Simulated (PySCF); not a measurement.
Input for PySCF:
```python
from pyscf import gto, scf, dft

mol = gto.Mole()
mol.atom = '''
    C    -0.00000000   -0.00000000   -0.46866096
    C     0.00000000    0.00000000    0.72327087
    H    -0.00000000   -0.00000000   -1.52765945
'''
mol.basis = 'pcseg-1'
mol.spin = 1
mol.verbose = 4
mol.build()

mf = dft.UKS(mol)
mf.xc = 'pbe0'
mf.kernel()
```

### Question
What does this run give for the HOMO energy, <S^2>, number of basis functions, total energy?

### Answer

| Property | Value |
|---|---|
| HOMO energy | -8.67 eV |
| <S^2> | 0.784 |
| number of basis functions | 33 |
| total energy | -76.492202 Ha |

These values belong to the state on which the SCF converged, which isn't shown to be the lowest.
